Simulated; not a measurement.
Correlation energies from several functionals, in hartree. Species: Re2+ [Xe] 4f14 5d5; Og [Rn] 5f14 6d10 7s2 7p6; H 1s1; Te48+ [He] 2s2. Calculated with a radial shooting solver on a logarithmic mesh with Libxc functionals: non-relativistic Kohn-Sham, PBE, spin-polarised, spherical densities, point nucleus. Every spin shell is full or empty, so the densities are truly spherical. Functionals are evaluated on that one density, not self-consistently.

functional     Re2+       Og           H      Te48+
PW92        -7.5885  -12.886   -0.021956   -0.52706
VWN5        -7.6207  -12.934   -0.021915   -0.52865
PZ          -7.5879  -12.908   -0.022096   -0.52902
PBEsol      -4.9693  -8.7232  -0.0076592   -0.14296
P86         -4.9792  -8.7845  -0.0023858   -0.37602
PW91        -4.7642  -8.3903  -0.0063223   -0.15777
AM05        -7.1470  -12.236   -0.019181   -0.46261
TPSS        -4.4299  -7.8527           0   -0.11496
revTPSS     -4.4661  -7.9072           0   -0.11794
SCAN        -4.4751  -7.9069           0   -0.12245
r2SCAN      -4.4892  -7.9113           0   -0.12293
Tao-Mo      -4.3315  -7.7220           0  -0.091263

Time and hardware: 4 timed runs behind this needed 0.06 to 0.38 s of wall time each, on one thread (processor not recorded).
